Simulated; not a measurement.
Reactions of C4H9B (`BC1(C)CC1`).

Isolated molecules relaxed with PBE0-D4/def2-TZVP; ΔE leaves out vibrations. CCSD(T)/CBS is the MP2 limit (def2-TZVPP, def2-QZVPP) plus CCSD(T) − MP2 in def2-TZVPP, frozen cores. This one scheme is used for every species, atoms too. DFT in def2-TZVPP. No spin–orbit coupling; open shells (•) take unrestricted orbitals. Spin–orbit coupling would lower the free atoms: a little for B, C. def2 core potentials past Kr. Bonds to Sn are less sure, by a few kJ/mol each and by 10 to 20 or more in all where they break to atoms, as the def2 sets lack core-valence functions. Each species was taken in one conformer, which may not be the lowest.

```tsv
reaction	PBE0-D4 (kJ/mol)	r2SCAN-D4 (kJ/mol)	B2PLYP (kJ/mol)
`BC1(C)CC1` + H₂ → `BC1CC1` + CH₄	-67	-67	-73
`BC1(C)CC1` → B• + 4 C• + 9 H•	5604	5576	5503
`BC1(C)CC1` + H₂O → `BC1(O)CC1` + CH₄	27	20	32
`BC1(C)CC1` + `CBNC` → `CBN(C)C` + `BC1CC1`	29	29	28
`BC1(C)CC1` + `CN[SiH2][SiH3]` → `BN(C)[SiH2][SiH3]` + `CC1CC1`	-126	-125	-128
`BC1(C)CC1` + ethylmethylamine → `BN(C)CC` + `CC1CC1`	-130	-130	-132
`BC1(C)CC1` + `[NH2][Sn][OH]` → `C[O][Sn][NH2]` + `BC1CC1`	55	54	52
`BC1(C)CC1` + H₂ → `CC1CC1` + BH₃	15	19	7
`BC1(C)CC1` + H₂O → `CC1(O)CC1` + BH₃	104	102	99
`BC1(C)CC1` + NH₃ → `BN` + `CC1CC1`	-122	-121	-127
```

Q: Give the CCSD(T)/CBS values in the same order. (Best estimate.)

A: the program gave: -64, 5532, 41, 30, -127, -130, 59, 13, 107, -117 kJ/mol.

Largest T1 diagnostic: 0.017, for `C[O][Sn][NH2]`.

Wall times of runs on species here (2 to 15 atoms): PBE0-D4/def2-TZVPP single point (19 runs), 0.05 to 10 s each on 2 to 4 threads; PBE0-D4/def2-TZVP vibrational analysis (16 runs), 0.15 s to 17 min each on 2 to 4 threads, plus one NVIDIA H100 GPU for one of the runs. They ran on various AMD EPYC, Arm Neoverse and Intel Xeon processors (where recorded). Some hosts and some GPUs were shared, so the times are rough. The program was a development build.
